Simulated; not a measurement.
Reaction (ligand exchange at a W–O bond): `C[O][W](=[O])(=[S])[Cl]` + NH₃ → `[NH2][W](=[O])(=[S])[Cl]` + CH₃OH

Computed with an electronic-structure code on PBE0-D4/def2-TZVP structures; ΔE is electronic, products minus reactants. CBS: MP2 limit from def2 TZ/QZ plus the TZ coupled-cluster correction, frozen cores. This one scheme is used for every species. DFT in def2-TZVPP. B3LYP here is the variant with VWN-RPA as its local correlation; programs differ in this. HSE06 is defined as in plane-wave codes. def2 core potentials past Kr. For W outer-core shells are correlated without core-valence functions, which leaves a few kJ/mol of doubt a bond. One conformer a species, not always the lowest.

```json
{"level": "LDA (SPW92)", "ΔE (kJ/mol)": "33.0", "difference from CCSD(T)/CBS": "-0.1"}
{"level": "PBE-D4", "ΔE (kJ/mol)": "35.1", "difference from CCSD(T)/CBS": "2.0"}
{"level": "revPBE-D4", "ΔE (kJ/mol)": "34.7", "difference from CCSD(T)/CBS": "1.6"}
{"level": "BLYP-D4", "ΔE (kJ/mol)": "40.4", "difference from CCSD(T)/CBS": "7.3"}
{"level": "r2SCAN-D4", "ΔE (kJ/mol)": "38.3", "difference from CCSD(T)/CBS": "5.2"}
{"level": "B97M-V", "ΔE (kJ/mol)": "42.0", "difference from CCSD(T)/CBS": "8.9"}
{"level": "PBE0-D4", "ΔE (kJ/mol)": "31.9", "difference from CCSD(T)/CBS": "-1.2"}
{"level": "B3LYP-D4", "ΔE (kJ/mol)": "37.7", "difference from CCSD(T)/CBS": "4.6"}
{"level": "r2SCANh-D4", "ΔE (kJ/mol)": "36.5", "difference from CCSD(T)/CBS": "3.4"}
{"level": "r2SCAN0-D4", "ΔE (kJ/mol)": "34.1", "difference from CCSD(T)/CBS": "1.0"}
{"level": "HSE06-D4", "ΔE (kJ/mol)": "31.9", "difference from CCSD(T)/CBS": "-1.2"}
{"level": "CAM-B3LYP-D4", "ΔE (kJ/mol)": "37.5", "difference from CCSD(T)/CBS": "4.4"}
{"level": "ωB97X-V", "ΔE (kJ/mol)": "35.3", "difference from CCSD(T)/CBS": "2.2"}
{"level": "B2PLYP", "ΔE (kJ/mol)": "37.7", "difference from CCSD(T)/CBS": "4.6"}
{"level": "PBE-QIDH", "ΔE (kJ/mol)": "33.1", "difference from CCSD(T)/CBS": "0.0"}
{"level": "PBE", "ΔE (kJ/mol)": "33.5", "difference from CCSD(T)/CBS": "0.4"}
{"level": "revPBE", "ΔE (kJ/mol)": "33.2", "difference from CCSD(T)/CBS": "0.1"}
{"level": "BLYP", "ΔE (kJ/mol)": "37.8", "difference from CCSD(T)/CBS": "4.7"}
{"level": "r2SCAN", "ΔE (kJ/mol)": "37.6", "difference from CCSD(T)/CBS": "4.5"}
{"level": "PBE0", "ΔE (kJ/mol)": "30.3", "difference from CCSD(T)/CBS": "-2.8"}
{"level": "B3LYP", "ΔE (kJ/mol)": "35.2", "difference from CCSD(T)/CBS": "2.1"}
{"level": "r2SCANh", "ΔE (kJ/mol)": "35.7", "difference from CCSD(T)/CBS": "2.6"}
{"level": "r2SCAN0", "ΔE (kJ/mol)": "33.3", "difference from CCSD(T)/CBS": "0.2"}
{"level": "HSE06", "ΔE (kJ/mol)": "30.2", "difference from CCSD(T)/CBS": "-2.9"}
{"level": "BHLYP", "ΔE (kJ/mol)": "33.7", "difference from CCSD(T)/CBS": "0.6"}
{"level": "CAM-B3LYP", "ΔE (kJ/mol)": "35.6", "difference from CCSD(T)/CBS": "2.5"}
{"level": "MP2/def2-SVP", "ΔE (kJ/mol)": "39.6", "difference from CCSD(T)/CBS": "6.5"}
{"level": "CCSD/def2-SVP", "ΔE (kJ/mol)": "34.8", "difference from CCSD(T)/CBS": "1.7"}
{"level": "CCSD(T)/def2-SVP", "ΔE (kJ/mol)": "37.5", "difference from CCSD(T)/CBS": "4.4"}
{"level": "HF/def2-TZVPP", "ΔE (kJ/mol)": "33.6", "difference from CCSD(T)/CBS": "0.5"}
{"level": "MP2/def2-TZVPP", "ΔE (kJ/mol)": "37.1", "difference from CCSD(T)/CBS": "4.0"}
{"level": "SCS-MP2/def2-TZVPP", "ΔE (kJ/mol)": "36.5", "difference from CCSD(T)/CBS": "3.4"}
{"level": "CCSD/def2-TZVPP", "ΔE (kJ/mol)": "32.8", "difference from CCSD(T)/CBS": "-0.3"}
{"level": "CCSD(T)/def2-TZVPP", "ΔE (kJ/mol)": "35.2", "difference from CCSD(T)/CBS": "2.1"}
{"level": "HF/def2-QZVPP", "ΔE (kJ/mol)": "34.2", "difference from CCSD(T)/CBS": "1.1"}
{"level": "MP2/def2-QZVPP", "ΔE (kJ/mol)": "36.1", "difference from CCSD(T)/CBS": "3.0"}
{"level": "SCS-MP2/def2-QZVPP", "ΔE (kJ/mol)": "35.5", "difference from CCSD(T)/CBS": "2.4"}
{"level": "HF/CBS(def2)", "ΔE (kJ/mol)": "34.3", "difference from CCSD(T)/CBS": "1.2"}
{"level": "MP2/CBS(def2)", "ΔE (kJ/mol)": "35.0", "difference from CCSD(T)/CBS": "1.9"}
{"level": "CCSD/CBS(def2)", "ΔE (kJ/mol)": "30.7", "difference from CCSD(T)/CBS": "-2.4"}
{"level": "CCSD(T)/CBS", "ΔE (kJ/mol)": "33.1", "difference from CCSD(T)/CBS": "0"}
```

(1) What do rigid-rotor, harmonic-oscillator terms from PBE0-D4/def2-TZVP frequencies (298.15 K, 1 bar) make of the CCSD(T)/CBS value? (Best estimate.)

Largest T1 diagnostic among the species: 0.022, so the coupled-cluster value is less sure than usual.

Results:

(1) The calculation gave: ΔZPE = +2.1 kJ/mol, ΔH = +32.1 kJ/mol, ΔS = 0 J/(mol·K), ΔG = +32.1 kJ/mol. Modes under 50 cm⁻¹ make the entropy rough.

From r2SCAN to r2SCAN0 (25 % exact exchange), in def2-TZVPP and without D4, ΔE moves by −4.3 kJ/mol. Leaving LDA and LC-ωPBE aside and taking each functional with its dispersion term where it has one, the values spread over 10.2 kJ/mol, from HSE06-D4 to B97M-V.

CCSD(T)/CBS has its own doubt, a few kJ/mol and more with outer-core shells, so smaller differences from it don't rank the levels.

Wall times of runs on species here (4 to 9 atoms): revPBE-D4/def2-TZVPP single point (4 runs), 0.56 to 3.2 s each; PBE0-D4/def2-TZVPP single point (4 runs), 0.46 to 5.5 s each; r2SCANh-D4/def2-TZVPP single point (4 runs), 1.2 to 8 s each; CCSD(T)/def2-SVP single point (4 runs), 0.51 to 20 s each; PBE0-D4/def2-TZVP relaxation (4 runs), 2.4 s to 2.2 min each; CCSD(T)/def2-TZVPP single point (4 runs), 1.6 s to 8.9 min each. They ran on 2 to 4 threads of various AMD EPYC and Arm Neoverse processors (where recorded). Some hosts were shared with other jobs. The program was a development build.
